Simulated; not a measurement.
Final energies of [SrCl]+ ([Cl][Sr+]) in kcal/mol relative to the state "singlet", each level at its own relaxed geometry (unnamed code in def2-TZVP with def2 ECPs; correlated levels with the program's default frozen cores; open shells unrestricted; singlets unrestricted at r2SCANh, unrestricted at CAM-B3LYP, restricted at MP2, restricted at CCSD(T)). These are local relaxations, not a global search.

The multiplicity alone is fixed; the levels may sit in different spatial states of the open shells.

CCSD(T) started from a stationary point reached with r2SCANh/def2-TZVP with def2 ECPs; MP2 started from a stationary point reached with r2SCANh/def2-TZVP with def2 ECPs, and so inherits that basin.

The structure taken as zero, at frozen-core CCSD(T)/def2-TZVP with def2 ECPs:

```xyz
2

Sr    -0.7297    -0.7212    -0.7179
Cl     0.7297     0.7212     0.7179
```
Charge +1, spin multiplicity 1.

```json
[
 {"state": "singlet", "ends at CCSD(T) as": "bonds of the start (C∞v)", "r2SCANh": "0.0", "CAM-B3LYP": "0.0", "MP2": "0.0", "CCSD(T)": "0.0"},
 {"state": "triplet", "ends at CCSD(T) as": "bonds of the start (C∞v)", "r2SCANh": "96.5", "CAM-B3LYP": "90.5", "MP2": "88.6", "CCSD(T)": "85.0"}
]
```

Frozen orbitals beyond the core potentials: 5. Spin–orbit coupling is left out, which matters for heavy atoms.
